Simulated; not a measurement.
Results at the PBE0-D4/def2-TZVP geometry: HOMO–LUMO gap (PBE/def2-TZVPP) 7.00 eV; LUMO energy (B3LYP/def2-TZVPP) 0.68 eV; ideal-gas entropy at 298 K and 1 bar (rigid rotor, harmonic PBE0-D4/def2-TZVP) 351 J/(mol·K).

Each molecule was computed in one conformer, which needn't be the lowest.

(1) Which molecule gave them?
A. `C[CH2][GeH2][CH3]`
B. `C[CH](C)[GeH3]`
C. `[CH3][GeH]([CH3])[CH3]`
D. `[GeH3][Br]`

## Answers

(1) A. The others give `C[CH](C)[GeH3]`: 6.70, 0.48, 340; `[CH3][GeH]([CH3])[CH3]`: 7.36, 0.75, 350; `[GeH3][Br]`: 5.46, -0.90, 276.

B3LYP here is the variant with VWN-RPA as its local correlation; programs differ in this.

Wall-clock times of runs on species here: PBE0-D4/def2-TZVP vibrational analysis (4 runs), 21 s to 12 min each. They ran on 2 to 4 threads of Arm Neoverse V2 or Intel Xeon Platinum 8488C (where recorded). Some shared hosts; development build.
